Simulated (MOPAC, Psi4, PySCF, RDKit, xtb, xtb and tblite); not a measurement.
Two geometries of SMILES O=Cc1ccc(-c2ccco2)cc1, singlet, relaxed at GFN2-xTB with one dihedral held; other torsions can differ between them too.

Structure A

```
21

O     -4.7253     0.7415     0.9945
C     -4.0481     0.3470     0.0783
C     -2.5911     0.2031     0.0986
C     -1.8712     0.5306     1.2506
C     -0.5011     0.4025     1.2763
C      0.1850    -0.0708     0.1536
C      1.6313    -0.1673     0.1705
C      2.5550    -0.1013    -0.8444
C      3.8183    -0.2888    -0.2443
C      3.5767    -0.4716     1.0840
O      2.2651    -0.4015     1.3435
C     -0.5342    -0.3891    -1.0023
C     -1.9051    -0.2580    -1.0267
H     -4.5108     0.0541    -0.8864
H     -2.4149     0.8926     2.1104
H      0.0579     0.6574     2.1639
H      2.3585     0.0860    -1.8800
H      4.7710    -0.2904    -0.7327
H      4.2320    -0.6569     1.9120
H     -0.0074    -0.7536    -1.8707
H     -2.4585    -0.5130    -1.9193
```

Structure B

```
21

O      4.7283     0.6524     1.0348
C      4.0577     0.3259     0.0885
C      2.5986     0.1805     0.0905
C      1.8742     0.4339     1.2575
C      0.5024     0.3037     1.2686
C     -0.1719    -0.1046     0.1174
C     -1.6316    -0.1892     0.1143
C     -2.4925    -0.8583     0.9415
C     -3.7968    -0.5094     0.5204
C     -3.6339     0.3620    -0.5116
O     -2.3317     0.5657    -0.7621
C      0.5476    -0.3328    -1.0558
C      1.9204    -0.2009    -1.0673
H      4.5257     0.1029    -0.8920
H      2.4133     0.7459     2.1395
H     -0.0607     0.5063     2.1672
H     -2.2248    -1.5321     1.7296
H     -4.7216    -0.8559     0.9335
H     -4.3385     0.8909    -1.1222
H      0.0185    -0.6204    -1.9520
H      2.4768    -0.3883    -1.9746
```

### Question
Which is lower in energy at the level B3LYP-D3(BJ)/def2-SVP // GFN2-xTB (Psi4), and by how much?

### Answer
A is lower, by 3.53 kcal/mol (dihedral C5–C6–C7–O11: 30° in A, 120° in B).

E(B) − E(A) in kcal/mol at the other levels, on the same two geometries: GFN2-xTB (xtb and tblite) 2.85; MMFF94 // GFN2-xTB (RDKit) 1.54; B3LYP/def2-SVP // GFN2-xTB (Psi4) 3.41; PBE/def2-SVP // GFN2-xTB (Psi4) 3.77; PBE-D3(BJ)/def2-SVP // GFN2-xTB (Psi4) 3.84; UFF // GFN2-xTB (RDKit) 3.56; AM1, restricted, heats of formation // GFN2-xTB (MOPAC) 1.68; PM7, restricted, heats of formation // GFN2-xTB (MOPAC) 1.09; GFN1-xTB // GFN2-xTB (xtb) 3.18; restricted B3LYP/6-31G*, spherical d, density fitting // GFN2-xTB (PySCF) 3.28; restricted B3LYP/3-21G, density fitting // GFN2-xTB (PySCF) 3.80; restricted MP2 (frozen core)/3-21G // GFN2-xTB (PySCF) 2.27.
